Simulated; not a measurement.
Reactions of `[CH3][Y]([F])[F]`.

Gas-phase electronic energies from the program, PBE0-D4/def2-TZVP geometries. CCSD(T)/CBS is the MP2 limit (def2-TZVPP, def2-QZVPP) plus CCSD(T) − MP2 in def2-TZVPP, frozen cores. This one scheme is used for every species. Elements past krypton have def2 core potentials. For Y outer-core shells are correlated without core-valence functions, which leaves a few kJ/mol of doubt a bond. Each species was taken in one conformer, which may not be the lowest.

Problem. Order these by ΔE at CCSD(T)/CBS, lowest first. (Best estimate.)
A. `[CH3][Y]([F])[F]` + NH₃ → `[CH3][Y]([NH2])[F]` + H–F
B. `[CH3][Y]([F])[F]` + CH₃OH → `C[O][Y]([CH3])[F]` + H–F
C. `[CH3][Y]([F])[F]` + H–F → `[F][Y]([F])[F]` + CH₄
D. `[CH3][Y]([F])[F]` + H₂O → `[OH][Y]([F])[F]` + CH₄
E. `[CH3][Y]([F])[F]` + NH₃ → `[NH2][Y]([F])[F]` + CH₄
F. `[CH3][Y]([F])[F]` + HCl → `[CH3][Y]([F])[Cl]` + H–F
G. `[CH3][Y]([F])[F]` + CH₄ → `[CH3][Y]([CH3])[F]` + H–F

Solution. C (-254.6 kJ/mol), D (-203.1 kJ/mol), E (-128.8 kJ/mol), F (-6.9 kJ/mol), B (+47.0 kJ/mol), A (+128.1 kJ/mol), G (+258.3 kJ/mol).

Largest T1 diagnostic: 0.015, for `[F][Y]([F])[F]`.

Wall-clock times of runs on species here (2 to 11 atoms): PBE0-D4/def2-TZVPP single point (14 runs), 0.15 to 5.5 s each; PBE0-D4/def2-TZVP vibrational analysis (14 runs), 0.8 s to 2.2 min each. They ran on 2 to 4 threads of various AMD EPYC, Arm Neoverse and Intel Xeon processors (where recorded). Some hosts were shared, so the times are rough. The program was a development build.
